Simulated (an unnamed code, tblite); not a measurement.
Species of one formula, C2H9NSn (singlet), each relaxed with B3LYP-D4/def2-SVP in the unnamed code.

In the def2 sets Sn takes a core potential; there is no spin–orbit coupling. The xTB rows come from tblite. Correlated methods freeze 7 core orbitals; core or outer-core shells of Sn are correlated, in sets that lack core-valence functions.

Other spin states weren't relaxed.

A: SnH3(NHEt) (C2H9NSn)

B: SnH2Me(NHMe) (C2H9NSn)

Task: Estimate which lies lowest at each level, and how far above it the others are (kJ/mol).

Result: 
```csv
level,A,B
GFN1-xTB,0.0,33.9
GFN2-xTB,0.0,45.9
HF/def2-SVP,7.2,0.0
HF/def2-TZVP,14.9,0.0
PBE-D4/def2-SVP,6.6,0.0
PBE-D4/def2-TZVP,18.0,0.0
revPBE-D4/def2-TZVP,16.4,0.0
r2SCAN-D4/def2-TZVP,18.4,0.0
PBE0-D4/def2-SVP,6.7,0.0
PBE0-D4/def2-TZVP,16.6,0.0
r2SCAN0-D4/def2-TZVP,16.9,0.0
PBE-QIDH/def2-TZVP,19.0,0.0
MP2/def2-SVP,7.6,0.0
MP2/def2-TZVP,25.2,0.0
CCSD/def2-SVP,5.1,0.0
CCSD(T)/def2-SVP,4.5,0.0
```
Point groups (tolerance 0.1 Å): A not assigned, B not assigned. From def2-SVP to def2-TZVP the PBE0 values move by up to 9.9 kJ/mol, so results in the small set are rough.

Timing: 24 timed runs behind this (inputs of 13 atoms) took up to 31 s of wall time each (median 7 s), on 1 to 2 threads of Arm Neoverse N1. The hosts were shared with other jobs. The unnamed code was a development build.
